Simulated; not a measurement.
`CCBSC` + `C#CC` → `C#CCBCC` + CH₃SH  (formal exchange of groups at a B–S bond)

Gas-phase electronic energies from the program, PBE0-D4/def2-TZVP geometries. CBS: MP2 limit from def2 TZ/QZ plus the TZ coupled-cluster correction, frozen cores. This one scheme is used for every species. DFT in def2-TZVPP. One conformer a species, not always the lowest.

`CCBSC`:

Cartesian coordinates in Å:
```
C -1.391 -0.397 1.710
C -0.581 -0.179 0.438
B 0.849 0.423 0.647
S 2.008 0.751 -0.648
C 1.179 0.246 -2.173
H -2.379 -0.814 1.500
H -1.535 0.542 2.251
H -0.880 -1.084 2.390
H -0.486 -1.123 -0.118
H -1.132 0.477 -0.253
H 1.276 0.716 1.728
H 1.864 0.438 -2.997
H 0.267 0.822 -2.326
H 0.940 -0.817 -2.150
```

`C#CC`:

```xyz
7

C    -1.639    0.441    0.107
C    -0.482    0.130    0.031
C     0.915   -0.246   -0.060
H    -2.664    0.717    0.174
H     1.481    0.496   -0.627
H     1.362   -0.326    0.934
H     1.026   -1.211   -0.559
```

`C#CCBCC`:

```xyz
15

C    -0.757   -2.179    1.419
C    -0.307   -1.069    1.534
C     0.135    0.314    1.533
B    -0.771    0.779    0.325
C    -0.303    0.746   -1.161
C     1.071    0.175   -1.481
H    -1.133   -3.173    1.353
H    -0.101    0.790    2.487
H     1.211    0.368    1.349
H    -1.888    1.135    0.578
H    -0.374    1.794   -1.497
H    -1.082    0.248   -1.753
H     1.865    0.734   -0.977
H     1.150   -0.866   -1.157
H     1.284    0.205   -2.552
```

CH₃SH:

```xyz
6

C    -0.425   -0.202   -0.140
S     1.323   -0.211    0.315
H    -1.050    0.150    0.680
H    -0.687   -1.238   -0.356
H    -0.603    0.394   -1.034
H     1.443    1.107    0.534
```

```tsv
level	ΔE (kJ/mol)
PBE-D4	100.5
r2SCAN-D4	99.5
ωB97M-V	95.1
HF/def2-QZVPP	92.5
```

Question: What does CCSD(T)/CBS give? (An estimate is asked.)

Answer: the program gave: +96.8 kJ/mol. The listed levels differ from it by 3.7, 2.7, -1.7, -4.3 kJ/mol.

Largest T1 diagnostic among the species: 0.012.

In def2-TZVPP, CCSD(T) changes the Hartree–Fock value by +3.2 kJ/mol (the triples alone add +1.8 kJ/mol) and MP2 changes it by +3.5 kJ/mol.

CCSD(T)/CBS has its own doubt, a few kJ/mol and more with outer-core shells, so smaller differences from it don't rank the levels.

Wall times of runs on species here (6 to 15 atoms): B97M-V/def2-TZVPP single point (2 runs), 0.9 to 2.2 s each; PBE0-D4/def2-TZVPP single point (4 runs), 0.35 to 16 s each; wB97M-V/def2-TZVPP single point (4 runs), 1.1 to 45 s each; CCSD(T)/def2-QZVPP single point, 14 s; MP2/def2-QZVPP single point (2 runs), 35 to 96 s each; CCSD(T)/def2-TZVPP single point (4 runs), 1.4 s to 20 min each. They ran on 4 threads of various Arm Neoverse and Intel Xeon processors. The hosts were shared, and the program was a development build.
